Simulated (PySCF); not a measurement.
# Electron correlation in Bk⁸⁵⁺ (berkelium, charge +85)

[Ne] 3s2, closed-shell 1S. Computed with PySCF 2.14 in an even-tempered Gaussian basis (16 s from 33 bohr⁻², ratio 2.5; 13 p from 43 bohr⁻², ratio 2.5; 4 d from 150 bohr⁻², ratio 2.7; 4 f from 230 bohr⁻², ratio 2.7), with the spin-free X2C one-electron Hamiltonian (Gaussian nucleus). Frozen: 1s2; 10 electrons correlated; the 18 highest virtual orbitals of each spin left out.

| level | correlation energy (mhartree) |
| --- | --- |
| CCSD | -511.06 |
| (T) | -0.13 |
| CCSD(T) | -511.19 |

Diagnostics: T1 = 4.5e-05, D1 = 0.0001, largest double amplitude 0.015.

Cost of the coupled-cluster step: roughly 10 core-seconds, for 10 correlated electrons.

Iterations:

```
CC2 = 0
CCSD nocc = 5, nmo = 84
frozen orbitals [0, 85, 86, 87, 88, 89, 90, 91, 92, 93, 94, 95, 96, 97, 98, 99, 100, 101, 102]
max_cycle = 100
direct = 0
conv_tol = 1e-08
conv_tol_normt = 1e-06
diis_space = 8
diis_start_cycle = 0
Init t2, MP2 energy = -21529.6584776877  E_corr(MP2) -0.506308171993581
Init E_corr(CCSD) = -0.506308171993579
cycle = 1  E_corr(CCSD) = -0.510617415140834  dE = -0.00430924315  norm(t1,t2) = 0.00185376
cycle = 2  E_corr(CCSD) = -0.511018800283042  dE = -0.000401385142  norm(t1,t2) = 0.00017812
cycle = 3  E_corr(CCSD) = -0.511058735118037  dE = -3.9934835e-05  norm(t1,t2) = 1.75435e-05
cycle = 4  E_corr(CCSD) = -0.511058700620767  dE = 3.44972696e-08  norm(t1,t2) = 6.77106e-08
cycle = 5  E_corr(CCSD) = -0.511058700350382  dE = 2.70384715e-10  norm(t1,t2) = 2.50725e-10
CCSD converged
E(CCSD) = -21529.66322821602  E_corr = -0.5110587003503824
CCSD(T) correction = -0.000127354134021084
```

At this charge the one-electron X2C treatment keeps the bare 1/r₁₂, with no two-electron picture change or Breit term. The effect here is smaller than on the frozen 1s shell; and a scalar Hamiltonian misses the large spin-orbit splitting of the p shells, which matters for ns² → np² pairs.
